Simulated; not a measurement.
The numbers below are computed, except where a source is named.
V V, configuration [Ar] 4f1 (not the ground configuration). Level of theory: scalar-relativistic Kohn-Sham, LDA (Slater exchange, Perdew-Wang correlation), spin-polarised, spherical densities, point nucleus; open shells are filled with parallel spins first (a radial shooting solver on a logarithmic mesh with Libxc functionals).

Radial electron density D(r) = 4 pi r^2 rho(r):

r (bohr),D(r) (e/bohr),spin D(r)
0.003761,1.315,-0.0000138
0.004309,1.676,-0.0000176
0.004936,2.129,-0.0000223
0.005656,2.694,-0.0000283
0.006428,3.346,-0.0000351
0.007364,4.191,-0.0000440
0.008437,5.216,-0.0000548
0.009666,6.447,-0.0000679
0.01107,7.902,-0.0000834
0.01269,9.596,-0.000102
0.01454,11.53,-0.000123
0.01665,13.69,-0.000147
0.01908,16.02,-0.000174
0.02186,18.46,-0.000204
0.02504,20.90,-0.000238
0.02869,23.18,-0.000275
0.03287,25.13,-0.000317
0.03766,26.58,-0.000368
0.04315,27.35,-0.000433
0.04943,27.34,-0.000521
0.05618,26.63,-0.000637
0.06437,25.26,-0.000811
0.07375,23.58,-0.00106
0.08449,22.01,-0.00139
0.0968,21.06,-0.00182
0.1109,21.13,-0.00232
0.1271,22.39,-0.00284
0.1456,24.61,-0.00328
0.1668,27.20,-0.00350
0.1911,29.23,-0.00337
0.2189,29.79,-0.00280
0.2508,28.26,-0.00184
0.2873,24.65,-0.000751
0.3292,19.67,0.0000341
0.3771,14.55,0.00000996
0.4321,10.59,-0.00114
0.4911,8.645,-0.00310
0.5626,8.463,-0.00529
0.6446,9.435,-0.00610
0.7385,10.39,-0.00364
0.8461,10.39,0.00383
0.9694,9.128,0.0175
1.111,6.965,0.0383
1.272,4.592,0.0671
1.458,2.618,0.105
1.67,1.323,0.153
1.913,0.6598,0.210
2.192,0.4113,0.272
2.511,0.3597,0.325
2.877,0.3600,0.354
3.297,0.3403,0.339
3.777,0.2806,0.280
4.293,0.1994,0.199
4.918,0.1137,0.114
5.634,0.05119,0.0512
6.455,0.01764,0.0176
7.396,0.004491,0.00449
8.473,0.0008140,0.000814
9.707,0.0001006,0.000101

D(r) has 4 maxima, at r = 0.0460, 0.214, 0.794, 2.83 bohr, and minima at 0.103, 0.532, 2.59 bohr, inside which lie 2.13, 10.37, 18.28 electrons.

Timing: the calculation behind this took 0.14 s on one thread (processor not recorded).
